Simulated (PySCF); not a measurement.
These 4 structures share the formula C7H11FO. Theory: PySCF, PBE0-D3(BJ)/def2-SVP geometry optimisation, gas phase. One conformer each; no zero-point energy, no entropy. No frequencies were run at this level. Point groups hold within 0.08 Å.

Problem. Order them by energy at this level, lowest first, and give relative energies in kcal/mol.
A. `[CH3:1][CH2:2][C@@H:3]1[CH2:4][C:5](=[O:6])[CH2:7][C@H:8]1[F:9]` with C1–C2–C3–C4 -73°, C2–C3–C4–C5 -86°, C3–C4–C5–O6 161°, C4–C5–C7–C8 -6°, C5–C7–C8–F9 -88°
B. `[CH3:1][C:2]1([CH3:3])[CH2:4][C@:5]1([CH3:6])[C:7](=[O:8])[F:9]` with C4–C5–C7–O8 -14°
C. `[CH3:1][C@@H:2]1[CH2:3][C@H:4]2[O:5][C@H:6]2[C@H:7]1[CH2:8][F:9]` with C6–C7–C8–F9 -63°, C1–C2–C3–C4 -154°, C2–C3–C4–O5 -45°, C3–C4–O5–C6 99°, C4–O5–C6–C7 -99°
D. `[OH:1][CH2:2][C@@H:3]1[C@H:4]2[CH2:5][C@H:6]([CH2:7]2)[C@H:8]1[F:9]` with H–O1–C2–C3 53°, O1–C2–C3–C4 168°

Solution. A (0.0), B (3.4), C (24.2), D (27.9).

As drawn, the lowest has a C=O bond, which the highest lacks; the highest has a four-membered ring and an O–H bond, which the lowest lacks.

```
                          SMILES      E (Eh)  E rel (kcal/mol)  dipole (D)  point group      A, B, C (MHz)
         CC[C@@H]1CC(=O)C[C@H]1F  -447.62576               0.0        2.95           C1  2011, 1374, 987.2
           CC1(C)C[C@]1(C)C(=O)F  -447.62041               3.4        3.25           C1   2347, 1405, 1114
  C[C@@H]1C[C@H]2O[C@H]2[C@H]1CF  -447.58712              24.2        2.57           C1  2170, 1503, 989.3
OC[C@@H]1[C@H]2C[C@H](C2)[C@H]1F  -447.58135              27.9        1.97           C1   2511, 1468, 1130
```

Time and hardware: 4 timed runs behind this (PBE0-D3(BJ)/def2-SVP geometry optimisation; inputs of 20 atoms) took 71 s to 4.7 min of wall time each, on one thread of Arm Neoverse N1 (where recorded). Some hosts were shared, so the times are rough.
